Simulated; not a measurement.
input.yaml

```yaml
crystal:
  periodic: [false, false, false]
  atoms:
    - { symbol: Sn, position_ang: [0.209842, 0.0, -0.090882] }
    - { symbol: H, position_ang: [0.116339, 0.0, 1.64194] }
    - { symbol: H, position_ang: [1.86793, 0.0, -0.518909] }
    - { symbol: H, position_ang: [-0.550608, 1.410472, -0.680377] }
    - { symbol: H, position_ang: [-0.550608, -1.410472, -0.680377] }
    - { symbol: Br, position_ang: [-3.148347, 0.0, 1.677092] }
    - { symbol: H, position_ang: [-1.696247, 0.0, 2.059612] }
basis:
  gaussian: { orbitals: def2-SVP }
hamiltonian:
  xc: pbe0
relax:
  f_tol: 0.03
  max_steps: 50
```

Command:

```bash
$ dft run input.yaml --threads 1 --pin off --max-ram 2048MiB --backend cpu --events-out ev --progress --plain --runs-dir out
```

Hardware: 1 thread of Intel(R) Xeon(R) 6975P-C (Granite Rapids) (shared host).

Task: Roughly how long does this run take, and how much memory?

Result: 15 s, with a peak of 0.2 GiB, for 7 ionic steps.
